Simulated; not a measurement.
Removal energies from the oganesson ion Og8+, [Rn] 5f14 6d10, by Delta-SCF beside the eigenvalue of the level emptied. All-electron calculation, Dirac Kohn-Sham, PBE, spin-unpolarised, spherical densities, finite nucleus; Fermi nuclear charge, rms radius of each element as measured or else 0.836 A^(1/3) + 0.57 fm. Program: a radial shooting solver on a logarithmic mesh with Libxc functionals. Sub-shells are occupied by j as written (lower j first in brackets).

6d5/2: final configuration [Rn] 5f14 6d(3/2: 4, 5/2: 5); Delta-SCF (eV) 133.76; -eigenvalue (eV) 125.20
6d3/2: final configuration [Rn] 5f14 6d(3/2: 3, 5/2: 6); Delta-SCF (eV) 141.80; -eigenvalue (eV) 132.91
6p3/2: final configuration [Hg] 5f14 6p(1/2: 2, 3/2: 3) 6d10; Delta-SCF (eV) 201.94; -eigenvalue (eV) 192.05
5f7/2: final configuration [Rn] 5f(5/2: 6, 7/2: 7) 6d10; Delta-SCF (eV) 258.57; -eigenvalue (eV) 244.54

Time and hardware: 5 timed runs behind this needed 0.24 to 0.28 s of wall time each (median 0.25 s), on one thread (processor not recorded).
